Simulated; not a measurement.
The tin ion Sn6+, configuration [Ar] 3d9 4s2 4p6 4d9 (not the ground configuration).

All-electron calculation, scalar-relativistic Kohn-Sham, PBEsol, spin-polarised, spherical densities, finite nucleus; open shells are filled with parallel spins first (spin-orbit coupling, left out, can overturn this in heavy ions); Fermi nuclear charge, rms radius 4.6519 fm. Program: a radial shooting solver on a logarithmic mesh with Libxc functionals.

Energy parts (hartree):
total: -6147.43287
kinetic: 6419.06440
electron-nucleus: -14704.44923
Hartree: 2295.79741
exchange-correlation: -157.84546

Orbitals (lengths in bohr, moments of r in powers of bohr; <r^-3> diverges for s and p1/2):
\begin{tabular}{lrrr}
orbital & occ. & eigenvalue (hartree) & <r^-3> \\ \hline
1s up & 1 & -1070.229 & - \\
1s down & 1 & -1070.228 & - \\
2s up & 1 & -165.5607 & - \\
2s down & 1 & -165.4682 & - \\
2p up & 3 & -149.1318 & 4693 \\
2p down & 3 & -149.0608 & 4696 \\
3s up & 1 & -35.19005 & - \\
3s down & 1 & -35.08892 & - \\
3p up & 3 & -29.82854 & 887.4 \\
3p down & 3 & -29.72575 & 885.3 \\
3d up & 5 & -21.65145 & 122.8 \\
3d down & 4 & -21.53035 & 122.6 \\
4s up & 1 & -8.22253 & - \\
4s down & 1 & -8.17143 & - \\
4p up & 3 & -6.54380 & 171.9 \\
4p down & 3 & -6.49461 & 171.3 \\
4d up & 5 & -4.06218 & 18.17 \\
4d down & 4 & -4.01676 & 18.06 \\
\end{tabular}

The highest occupied level is 4d down at -109.30 eV. Spin moment in Bohr magnetons: 2. The density falls to 0.001 e/bohr^3 at r = 2.49 bohr.

Timing: the run behind this needed 0.16 s of wall time on one thread (processor not recorded).
